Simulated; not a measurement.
C14H14O2Ru⁻, that is Ru(C5H4COMe)2 with one electron more. Charge -1, multiplicity 2. Geometry PBE-D4/def2-SVP, that of the neutral singlet.

```xyz
31

Ru    0.009   -0.001    0.017
C     1.756   -0.077   -1.258
C     2.218    1.150   -1.966
C     3.183    2.053   -1.219
O     1.828    1.407   -3.100
C     0.752   -0.980   -1.782
C     0.495   -1.980   -0.787
C     1.331   -1.710    0.358
C     2.110   -0.535    0.075
H     3.383    2.956   -1.823
H     2.767    2.342   -0.232
H     4.139    1.522   -1.026
H     0.290   -0.889   -2.771
H    -0.226   -2.803   -0.877
H     1.376   -2.307    1.278
H     2.859   -0.085    0.738
C    -2.049    0.089    0.682
C    -2.915   -1.121    0.598
C    -2.896   -2.064    1.788
O    -3.605   -1.334   -0.393
C    -1.865    1.025   -0.408
C    -0.892    1.996    0.003
C    -0.464    1.674    1.343
C    -1.172    0.495    1.767
H    -3.518   -2.949    1.565
H    -1.859   -2.380    2.022
H    -3.292   -1.554    2.691
H    -2.395    0.975   -1.366
H    -0.527    2.834   -0.605
H     0.263    2.238    1.940
H    -1.085    0.011    2.747
```

In the def2 sets Ru takes a core potential; there is no spin–orbit coupling. Single mean-field runs in def2-TZVP are fitted with def2-universal-jkfit. At HF/def2-TZVP the charge -1 doublet is spin-contaminated (final ⟨S²⟩ up to 0.83, 0.75 for a pure state). At PBE-D4/def2-TZVP, BLYP-D4/def2-TZVP, r2SCAN-D4/def2-TZVP, PBE0-D4/def2-TZVP the highest occupied level of the charge -1 doublet lies above zero (up to 1.93 eV). Energy differences disagree on whether the electron is bound (positive means bound): 0.25 eV (vertical, to the charge 0 singlet, at BLYP-D4/def2-TZVP), but -0.07 eV at B2PLYP/def2-TZVP.

(1) Estimate the α-spin orbital energies around the gap (eV) with HF/def2-TZVP, PBE-D4/def2-TZVP, BLYP-D4/def2-TZVP, r2SCAN-D4/def2-TZVP, PBE0-D4/def2-TZVP.

Answers

(1) 
| orbital | HF/def2-TZVP | PBE-D4/def2-TZVP | BLYP-D4/def2-TZVP | r2SCAN-D4/def2-TZVP | PBE0-D4/def2-TZVP |
| --- | --- | --- | --- | --- | --- |
| HOMO−5 | -5.66 | -1.60 | -1.49 | -1.87 | -3.17 |
| HOMO−4 | -5.36 | -1.53 | -1.42 | -1.80 | -3.10 |
| HOMO−3 | -5.09 | -1.37 | -1.21 | -1.54 | -2.55 |
| HOMO−2 | -5.01 | -1.26 | -1.10 | -1.42 | -2.40 |
| HOMO−1 | -4.72 | -0.97 | -0.84 | -1.17 | -2.27 |
| HOMO | -0.17 | 1.79 | 1.93 | 1.74 | 1.29 |
| LUMO | 5.63 | 1.99 | 2.13 | 2.02 | 2.56 |
| LUMO+1 | 5.77 | 2.73 | 2.86 | 2.93 | 3.58 |
| LUMO+2 | 5.99 | 2.91 | 2.96 | 3.14 | 3.84 |
| LUMO+3 | 6.26 | 2.96 | 3.08 | 3.54 | 3.89 |
| LUMO+4 | 6.58 | 3.29 | 3.33 | 3.93 | 3.99 |
| LUMO+5 | 7.00 | 3.49 | 3.51 | 3.99 | 4.13 |
| β HOMO | -4.20 | -0.87 | -0.75 | -1.05 | -2.11 |
| β LUMO | 5.63 | 2.27 | 2.39 | 2.56 | 3.31 |

Time and hardware: 5 timed runs behind this (inputs of 31 atoms) took 7.5 to 14 s of wall time each (median 8 s), on one NVIDIA H100 GPU, with 2 threads of AMD EPYC 7R13. For example: BLYP-D4/def2-TZVP single point, 7.5 s; PBE-D4/def2-TZVP single point, 8 s; r2SCAN-D4/def2-TZVP single point, 9 s; PBE0-D4/def2-TZVP single point, 14 s. Launch command: `dft run in.yaml --threads 2 --pin off --events-out ev --progress --plain --max-ram 22528MiB --backend cuda --devices 0, --max-vram 18GiB`. The times give a sense of scale, and aren't a controlled comparison. The hosts and some GPUs were shared, so the times are rough. The program was a development build.
